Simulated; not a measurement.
Input:
A basis named .json is the Basis Set Exchange file of that set.

Input:
```yaml
crystal:
  periodic: [false, false, false]
  atoms:
    - {symbol: Ru, position_ang: [-0.00885285, -0.01381596, 0.02488760]}
    - {symbol: O, position_ang: [1.47761042, -0.30354551, -0.76717079]}
    - {symbol: O, position_ang: [-0.50879939, -0.79404359, 1.43036356]}
    - {symbol: O, position_ang: [-0.92012034, 1.17357687, -0.80007459]}
basis:
  gaussian:
    orbitals: def2-QZVPPD.json
    fitting: {mean_field: def2-universal-jkfit, correlation: def2-QZVPPD-RIFIT.json}
total_charge: 1
magnetization: {spin_polarized: true, initial_magnetization: 1}
correlation: {method: mp2, electrons: outside_noble_gas}
```

Q: Predict the final energy.

A: -319.29164 Eh (RI-MP2/def2-QZVPPD). The basis has 286 functions.

This state (charge 1, doublet) is run at the relaxed geometry of the species with charge 0 and multiplicity 3.

The determinant is spin-contaminated: <S^2> is 2.50 against 0.75 for a pure state.
